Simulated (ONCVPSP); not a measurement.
An odd input for ONCVPSP 4.0.1 (plutonium)

Command:

```bash
oncvpspr.x < Pu.dat > Pu.out
```

Input:

```
# ATOM AND REFERENCE CONFIGURATION
# atsym  z   nc   nv     iexc    psfile
  Pu 94.00   13    4        4      upf
#
#   n    l    f
    1    0    2.00
    2    0    2.00
    2    1    6.00
    3    0    2.00
    3    1    6.00
    3    2   10.00
    4    0    2.00
    4    1    6.00
    4    2   10.00
    4    3   14.00
    5    0    2.00
    5    1    6.00
    5    2   10.00
    5    3    6.00
    6    0    2.00
    6    1    6.00
    7    0    2.00
#
# PSEUDOPOTENTIAL AND OPTIMIZATION
# lmax
    3
#
#   l,   rc,      ep,       ncon, nbas, qcut
    0    2.40    0.00    3    6    5.00
    1    2.00    0.00    4    7    4.10
    2    2.15    0.05    3    7    5.30
    3    1.45    0.00    4    9   11.90
#
# LOCAL POTENTIAL
# lloc, lpopt,  rc(5),   dvloc0
    4    5    1.25    3.00
#
# VANDERBILT-KLEINMAN-BYLANDER PROJECTORs
# l, nproj, debl
    0    2    2.80
    1    2    0.60
    2    6    3.40
    3    2    4.00
#
# MODEL CORE CHARGE
# icmod, fcfact, rcfact
    2    0.50    1.10
#
# LOG DERIVATIVE ANALYSIS
# epsh1, epsh2, depsh
   -3.00    5.00    0.02
#
# OUTPUT GRID
# rlmax, drl
    6.00    0.01
#
# TEST CONFIGURATIONS
# ncnf
    4
# nvcnf
#   n    l    f
    4
    5    3    6.00
    6    0    2.00
    6    1    6.00
    7    0    1.00
#
    4
    5    3    6.00
    6    0    2.00
    6    1    6.00
    7    0    0.00
#
    4
    5    3    5.00
    6    0    2.00
    6    1    6.00
    7    0    0.00
#
    5
    5    3    6.00
    6    0    2.00
    6    1    6.00
    7    0    1.00
    7    1    1.00
#
```

This is an input that runs to its end, with one change: nproj of l = 2 set to 6. The unchanged file is no sound one. Note: ghosts flagged at negative energy: s at -64.9 eV; GHOST(+) flagged for p3/2 at 63.5 eV, p1/2 at 104.3 eV, d5/2 at 269.7 eV, d3/2 at 280.4 eV. A true bound ghost makes a file unfit for plane-wave use.

Task: How does the run end?

Result: The program refuses the input: "test_data: must have nproj in [1,5] (0 OK lloc=4 or 2)".

```
ONCVPSP  (Optimized Norm-Conservinng Vanderbilt PSeudopotential)
relativistic version 4.0.1

test_data: must have nproj in [1,5] (0 OK lloc=4 or   2)
ERROR: test_data found   1 ERROR; stopping
```
